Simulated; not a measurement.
Program: an electronic-structure code.

input.yaml

```yaml
crystal:
  periodic: [false, false, false]
  atoms:
    - { symbol: "N", position_ang: [-0.836631, -0.631878, 1.724121] }
    - { symbol: Si, position_ang: [0.347153, -0.446034, 0.450679] }
    - { symbol: F, position_ang: [1.613168, -1.393616, 0.840736] }
    - { symbol: C, position_ang: [0.657548, 1.321725, -0.092861] }
    - { symbol: O, position_ang: [0.177158, 1.041355, -1.480159] }
    - { symbol: C, position_ang: [-0.122243, -0.41776, -1.376297] }
    - { symbol: H, position_ang: [-1.147255, -1.616938, 1.864383] }
    - { symbol: H, position_ang: [-1.703947, -0.082726, 1.546127] }
    - { symbol: H, position_ang: [0.047821, 2.114278, 0.38058] }
    - { symbol: H, position_ang: [1.706105, 1.675121, -0.104159] }
    - { symbol: H, position_ang: [0.51373, -0.999862, -2.070844] }
    - { symbol: H, position_ang: [-1.175807, -0.618965, -1.648307] }
magnetization:
  spin_polarized: true
basis:
  gaussian: { orbitals: STO-3G }
hamiltonian:
  xc: pbe0
  dispersion: d4
md:
  timestep: 0.5
  n_steps: 25
  ensemble: npt_langevin
  temperature: 3000.0
  initial_velocities: maxwell_boltzmann
  seed: 273297
  pressure: 1.0
```

Launched with:

```bash
$ dft run input.yaml --threads 1 --pin off --max-ram 2048MiB --backend cpu --events-out ev --progress --plain --runs-dir out
```

**Question.** What does the program answer?

**Answer.** The input was rejected before any iteration.

```
Error: invalid value for `basis.gaussian`: such a run doesn't read md.pressure; remove what it names
```

Timing: the PBE0-D4/STO-3G dynamics run behind this (12 atoms in its input) lasted 0.02 s of wall time on one thread of Arm Neoverse V1. The host was shared with other jobs. The program was a development build.
